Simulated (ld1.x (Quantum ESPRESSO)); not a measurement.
**Cutoff test, Mn, TM**

Mn, norm-conserving Troullier–Martins (Kleinman–Bylander form), made with ld1.x (Quantum ESPRESSO) 7.5 (PBE, scalar-relativistic). Core [Ne], reference 3s2 3p6 3d5 4s2 4p0. Waves: 3p (bound): rc 0.85 bohr; 3d (bound): rc 0.90 bohr; 3s (bound): rc 1.00 bohr. Local part: the s channel. Core correction: none.

Occupied shells without a wave of their own: 4s. They enter only through the test configuration that unscreens the potential.

The pseudo-atom Hamiltonian at the reference potential is diagonalised in spherical Bessel functions j_l(qr) that vanish at 20 bohr, with q² up to the cutoff. All-electron valence levels (Ry): 3p -4.0125, 4p -0.1007, 3d -0.4976, 3s -6.3120, 4s -0.3754.

Problem. How do the lowest levels (Ry) of each channel move with the cutoff, and are there ghosts?

Solution.

```csv
cutoff (Ry),p #1,p #2,p #3,d #1,s #1,s #2,f #1,Σ f·Δε (mRy)
8,-1.6383,-0.0245,0.0717,0.0532,-5.5756,-0.3081,0.1098,18625.6
25,-3.6887,-0.0869,0.0495,0.0494,-5.8942,-0.3566,0.1098,5570.0
50,-3.9937,-0.1008,0.0465,0.0178,-6.2482,-0.3784,0.1098,2830.6
100,-4.0073,-0.1014,0.0464,-0.2605,-6.2961,-0.3835,0.1098,1251.0
180,-4.0123,-0.1017,0.0463,-0.4908,-6.3114,-0.3844,0.1098,37.3
400,-4.0126,-0.1017,0.0463,-0.4976,-6.3121,-0.3845,0.1098,0.0
```

Result: no extra level below or beside the all-electron valence levels (p, d, s, f tested); 10 mRy is reached at 230 Ry and 1 mRy at 300 Ry.

Its largest configuration-test error is -655 meV.

The calculation behind this took 1.4 s of wall time on one thread (processor not recorded).
